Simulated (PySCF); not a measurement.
F$_{6}$W, charge -1, doublet, geometry from GFN2-xTB (such geometries of metal compounds can be far from the true shape) (the multiplicity is a formal guess) (core potentials on W).

Here is a job for PySCF.
```python
from pyscf import gto, scf, dft

mol = gto.M(
    atom='''
W    -0.00000000    0.00000000   -0.00000000
F     1.18028015   -0.48417873   -1.48163847
F    -1.18028015    0.48417873    1.48163847
F    -1.24113293    0.83242210   -1.26071620
F    -0.94301149   -1.70158375   -0.19515360
F     0.94301149    1.70158375    0.19515360
F     1.24113293   -0.83242210    1.26071620
''',
    basis='def2-svp',
    ecp={'W': 'def2-svp'},
    charge=-1,
    spin=1,
    verbose=4,
)

mf = dft.UKS(mol)
mf.xc = 'b3lyp5'
mf = mf.density_fit(auxbasis='def2-universal-jkfit')
mf.kernel()
mf.analyze()
```

Question: What does this run give for the HOMO energy, total energy, number of basis functions, <S^2>?

Answer: 
The HOMO energy is -1.01 eV, the total energy is -665.8147 Eh and the number of basis functions is 116. The <S^2> is 0.752.

These values belong to the state on which the SCF converged, which isn't shown to be the lowest.
